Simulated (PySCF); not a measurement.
# Ionisation energy of Hs⁷⁸⁺ by level of theory

Hs⁷⁸⁺ [Ar] 3d10 4s2 → Hs⁷⁹⁺ [Ar] 3d10 4s1 [4s1/2^1, M_J = 1/2], as a difference of total energies. All numbers are calculated (PySCF 2.14, the two-component X2C-1e Hamiltonian, in an uncontracted even-tempered set (15 s from 18 bohr⁻², ratio 2.8; 14 p from 23 bohr⁻², ratio 2.8; 8 d from 41 bohr⁻², ratio 2.8; 4 f from 89 bohr⁻², ratio 3)). Correlated levels: [Ne] frozen; the 60 highest virtual spinors dropped. "Screened" scales the spin-orbit matrix elements by Boettger's factors to mimic the two-electron term; Breit and QED terms are absent.

```json
{"method": "GHF (spin-free)", "ionisation energy (eV)": "7196.6"}
{"method": "GMP2 (spin-free)", "ionisation energy (eV)": "7199.2"}
{"method": "GHF (screened spin-orbit)", "ionisation energy (eV)": "7192.3"}
{"method": "GMP2 (screened spin-orbit)", "ionisation energy (eV)": "7195.4"}
```

How much does correlation contribute at GMP2 (screened spin-orbit)?

7195.4 − (7192.3) = 3.1 eV, measured against GHF (screened spin-orbit).

Breit and QED terms and the two-electron picture change are absent.

For comparison: 7230 ± 120 eV (theoretical estimate listed by NIST; NIST Atomic Spectra Database, ionization energies).
